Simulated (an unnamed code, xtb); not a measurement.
One start relaxed at several levels (xtb for GFN2-xTB, else the unnamed code in def2-TZVP with def2 ECPs; correlated levels with the program's default frozen cores; the unnamed code runs restricted): LaOF, start shape: linear.

```xyz
3

La     0.0198     0.0419     0.0441
O      0.8168     1.7314     1.8225
F     -0.8366    -1.7734    -1.8666
```
Charge 0, spin multiplicity 1.

CCSD(T) started from a stationary point reached with r2SCAN/def2-TZVP with def2 ECPs. The start has about C∞v symmetry, which a relaxation tends to keep; saddle points are then followed down their imaginary modes, and whether a run stops on one can hang on numerical noise. Bonds are judged by distance (1.2 times the sum of covalent radii, 1.32 for bridging hydrogen, 1.5 where pieces are held stiffly; atoms across a flat four-ring of two O, N, S or halogen bridges, and doubly bridged s-block atoms, are not joined).

```json
[
 {"level": "GFN2-xTB", "first stationary point": "saddle of order 2, 105i, 105i cm⁻¹", "lowering from it (kcal/mol)": "12.7", "final structure": "same bonds, bent, 100°", "point group": "Cs", "F–La bonds (Å)": "2.164", "La–O bonds (Å)": "2.106", "lowest mode (cm⁻¹)": "114", "rough cost (core-s, shared machine)": "-"},
 {"level": "r2SCAN", "first stationary point": "saddle of order 2, 173i, 173i cm⁻¹", "lowering from it (kcal/mol)": "22.9", "final structure": "same bonds, bent, 109°", "point group": "Cs", "F–La bonds (Å)": "2.176", "La–O bonds (Å)": "1.941", "lowest mode (cm⁻¹)": "165", "rough cost (core-s, shared machine)": "200"},
 {"level": "CCSD(T)", "first stationary point": "saddle of order 2, 161i, 161i cm⁻¹", "lowering from it (kcal/mol)": "19.1", "final structure": "same bonds, bent, 111°", "point group": "Cs", "F–La bonds (Å)": "2.194", "La–O bonds (Å)": "1.945", "lowest mode (cm⁻¹)": "159", "rough cost (core-s, shared machine)": "4000 (from a pre-relaxed start)"}
]
```

Spin–orbit coupling is left out, which matters for heavy atoms.
CCSD(T): Frozen orbitals beyond the core potentials: 2.
